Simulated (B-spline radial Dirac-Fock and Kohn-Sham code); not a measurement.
Method: Dirac-Fock energy differences between relaxed states, corrected for Breit and QED terms. Computed with a radial finite-basis atomic code. Electron correlation is not included.

Q: Identify the element and charge state from the binding energies below (tabulated ground configuration; the least bound level is included).

```
level  binding energy (eV)
   1s             134939.6
3p1/2               6358.6
3d5/2               4253.5
   4s               1825.2
4p3/2               1301.1
4d5/2                940.4
   7s                 5.19
```

A: Cf: Z = 98 with 98 electrons, [Rn] 5f10 7s2. The hydrogen-like estimate √(E/Ry) = 99.6 for the K level lies 1.6 above Z (screening lowers it, relativity raises it); the outermost level, at 5.19 eV, fixes the charge.
